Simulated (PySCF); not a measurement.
# C₄H₁₁F₃OSi₂: full NMR table

| Item | Value |
| --- | --- |
| Formula | C4H11F3OSi2 |
| SMILES | CC(C)(O[SiH2][SiH3])C(F)(F)F |
| InChI | InChI=1S/C4H11F3OSi2/c1-3(2,8-10-9)4(5,6)7/h10H2,1-2,9H3 |
| Point group of the computed structure | C1 |
| Degrees of unsaturation | 0 |
| Carbon signals | 3 |
| Proton signals | 3 |

Mapped SMILES: `[CH3:1][C:2]([CH3:3])([O:4][SiH2:5][SiH3:6])[C:7]([F:8])([F:9])[F:10]`. Each H is labelled by its parent atom.

Theoretical values (PySCF 2.14): geometry: GFN2-xTB, shieldings: GIAO PBE0/pcSseg-1. No solvent, one averaged value for each set of equivalent atoms, no relativistic terms, one computed conformer.

Scale: 1H (σ = 31.72 ppm), 13C (σ = 186.93 ppm), 29Si (σ = 349.16 ppm) against TMS; 19F (σ = 170.95 ppm) against CFCl3; 17O (σ = 336.08 ppm) against H2O (reference shieldings calculated alike).

| carbon | δC, type | δH (multiplicity) | HMBC from (2–3 bonds) | span of the C tensor (ppm) |
| --- | --- | --- | --- | --- |
| C1/C3 | 24.8, CH3 | 1.46 (s) | H(C1)/H(C3) | 44 |
| C2 | 76.3, C | – | H(Si5), H(C1)/H(C3) | 47 |
| C7 | 135.3, C | – | H(C1)/H(C3) | 12 |

Other nuclei:
```tsv
atoms	nucleus	environment	δ (ppm)	σ (ppm)
H(Si5)	1H	hydrogen on a silicon bonded to O, Si	5.45	26.26
H(Si6)	1H	hydrogen on a silicon bonded to Si	3.36	28.36
F8/F9/F10	19F	fluorine of a CF3 group	-96.3	267.3
Si5	29Si	silicon bonded to O, Si, 2 H	-29.1	378.2
Si6	29Si	silicon bonded to Si, 3 H	-119.8	469.0
O4	17O	oxygen bonded to C, Si	35.3	300.8
```

- Carbon types of the structure: 2 × C, 2 × CH3, leaving 5 H on heteroatoms.
- δC 135.3: CF3 carbon; 3 electronegative neighbours deshield it.
- δC 76.3: fully substituted sp3 carbon bonded to O; pulled downfield by the heteroatom.
- δC 24.8: methyl carbon; aliphatic region, no heteroatom directly attached.
- δH 3.36: hydrogen on a silicon bonded to Si.
- δH 1.46: hydrogen on a methyl carbon.

Splittings by 19F in the carbon and heteronuclear signals aren't shown, as no couplings were computed. Shifts are as computed. Against solution values, carbons near 30 ppm lie about +3 ppm off and those near 130 ppm about +5 ppm. Of 1211 compounds with measured shifts, 218 miss one by over three times the rms of a fit or turn the order of signals round; such compounds aren't used in these exercises. Unscaled 19F shifts against computed CFCl3 carry errors that often reach 10 to 50 ppm. Experimental scales use liquid or dissolved standards, which lie at an offset from isolated H2O (liquid H2O: subtract about 36 ppm). No couplings were computed; multiplicities are counted from neighbouring protons, with m where these are inequivalent, close in shift, in a saturated or five-membered ring or joined by F or P, and br s for small geminal =CH2 splittings.

Cost: the PBE0/pcSseg-1 NMR shielding run behind this (21 atoms in its input) took 75 s (wall time) on one thread of Arm Neoverse V2, with a peak memory of 1.1 GiB. The host was shared with other jobs, which can slow a run.
